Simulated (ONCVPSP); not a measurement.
No (Z = 102) ONCV: all-electron and pseudo phase curves

- Element: No (Z = 102)
- Generator: ONCVPSP 4.0.1
- Type: optimised norm-conserving Vanderbilt (ONCV)
- Functional: PBE
- Relativity: scalar-relativistic
- Frozen core: [Xe] 4f14 5d10
- Valence charge: 24
- Reference configuration: 5f14 6s2 6p6 7s1.5 (charge +0.5)
- Partial waves: 6s+7s: rc 2.00 bohr, ncon 3, nbas 8, qcut 4.6 1/bohr, 2 projectors; 6p: rc 2.15 bohr, ncon 3, nbas 6, qcut 6.8 1/bohr, 1 projector; d scattering state at 0.25 Ha: rc 2.35 bohr, ncon 3, nbas 7, qcut 4.2 1/bohr, 2 projectors, debl 3.4 Ha; 5f: rc 1.40 bohr, ncon 4, nbas 9, qcut 13.9 1/bohr, 3 projectors, debl 3.3 Ha
- Local potential: polynomial inside 1.25 bohr (lpopt 4, dvloc0 2 Ha)
- Core correction: none

In the d channel the program set the typed energies aside and used 0.050, 3.450 Ha.

The phase is arctan(r·R′/R) of the radial function R(r), unwrapped; energies in Ha, scanned from -4 to 5 Ha. A pole is an energy at which the radial function vanishes at the test radius. The pseudo phase is shifted by a multiple of π to meet the all-electron one at the reference energy, and phase errors are pseudo minus all-electron; the curves can meet again beyond the range given. Levels narrower than the energy grid can be missing from the lists of poles.

```tsv
channel	radius (bohr)	reference energy (Ha)	poles, all-electron	poles, pseudo	unbroken range about the reference energy with phases within 0.05 rad	phase error 1 Ha above the reference energy (rad)
s	2.03	-0.25	-2.23, 4.44	-2.23, 2.85	below 2.4	-0.015
p	2.18	-1.06	-0.58	-0.59, 2.56	below 0.4	-0.016
d	2.38	0.05	0.94	0.94	the whole range	-0.001
f	1.42	-0.34	0.58	0.58	the whole range	-0.000
```

Note: no bound ghost flagged; GHOST(+) flagged for s at 90.9 eV.

Phases in the s channel:

```csv
E (Ha),all-electron,pseudo
-3.98,1.265,1.265
-3.50,1.178,1.177
-3.02,0.851,0.850
-2.54,-1.244,-1.244
-2.06,-1.647,-1.647
-1.58,-1.770,-1.770
-1.10,-1.868,-1.869
-0.62,-1.997,-1.997
-0.14,-2.227,-2.227
0.34,-2.765,-2.769
0.82,-3.671,-3.688
1.30,-4.186,-4.207
1.78,-4.402,-4.428
2.26,-4.513,-4.554
2.74,-4.582,-4.669
3.22,-4.630,-6.255
3.70,-4.666,-7.696
4.18,-4.697,-7.772
4.66,-4.725,-7.812
```

Run time: the ONCVPSP run behind this took 7.3 s of wall time on one thread (processor not recorded).
